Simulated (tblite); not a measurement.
Compound: C5H6Cl2F (doublet state).
Geometry (GFN2-xTB, Å), atoms numbered from 1 in this order:
```
atom  x, y, z in Å
C1     0.062   -1.314    0.728
C2    -0.309   -0.041    0.050
C3    -1.757    0.343   -0.028
F4    -2.576   -0.565    0.584
C5     0.622    0.810   -0.515
Cl6    0.005    2.262   -1.276
C7     1.995    0.730   -0.597
Cl8    2.943   -0.534    0.027
H9    -0.827   -1.819    1.090
H10    0.589   -1.979    0.043
H11    0.727   -1.126    1.572
H12   -1.939    1.311    0.460
H13   -2.092    0.415   -1.072
H14    2.558    1.505   -1.087
```

All values are computed: GFN2-xTB (tblite) harmonic vibrations without scaling, gas phase. Errors from tens to a few hundred cm⁻¹ against measured bands are possible. One conformer, not necessarily the lowest. Open shells enter through the occupations alone, without spin polarisation, and single modes of such species can be off by tens of per cent.

Harmonic wavenumbers (cm⁻¹): 35.2, 81.8, 150.4, 168.1, 180.3, 206.9, 269.5, 292.2, 322.3, 398.0, 477.3, 490.7, 615.7, 723.4, 807.4, 888.9, 900.6, 1015.7, 1030.6, 1066.3, 1197.8, 1199.8, 1251.9, 1299.6, 1356.6, 1396.6, 1415.4, 1449.9, 1460.3, 1468.5, 2876.1, 2900.7, 2983.0, 3001.6, 3065.7, 3103.3.

A = 1708, B = 972.2, C = 624.4 MHz; mass 154.983 u (most abundant isotopes); point group Cs, symmetry number 1; spin multiplicity 2.

Problem. Zero-point energy?

Solution. Half the sum of the wavenumbers: 20774 cm⁻¹ = 59.40 kcal/mol.

Problem. What is S at 500 K and 1 bar for an ideal gas of classical rigid rotors and harmonic oscillators?

Solution. Translation 43.62, rotation 31.66, vibration 43.99, spin (R ln 2) 1.38: S = 120.6 cal/(mol K).

Problem. And Cp and H(500 K) − H(0)?

Solution. Cp = 46.69 cal/(mol K), of which vibrations give 38.74 (their classical limit is 36 R = 71.5); H(500 K) − H(0) = 14.83 kcal/mol without the zero-point energy, 10.86 from vibrations.

Problem. Which modes carry the vibrational entropy at 500 K?

Solution. 35.2 cm⁻¹: 6.54; 81.8 cm⁻¹: 4.87; 150.4 cm⁻¹: 3.67; 168.1 cm⁻¹: 3.45; 180.3 cm⁻¹: 3.31; 206.9 cm⁻¹: 3.05 cal/(mol K); the other 30 give 19.10 together.

Problem. What must be added to the electronic energy to get the Gibbs energy at 500 K and 1 bar?

Solution. ZPE + [H(500 K) − H(0)] − T·S = 59.40 + 14.83 − 60.32 = 13.91 kcal/mol.

Hindered rotation and anharmonicity are outside this model. Other conformers, if any are populated, would add a mixing term that is left out.

The GFN2-xTB harmonic vibrations run behind this (14 atoms in its input) took 0.42 s of wall time on one thread of Arm Neoverse V2. The host was shared, so the time is rough.
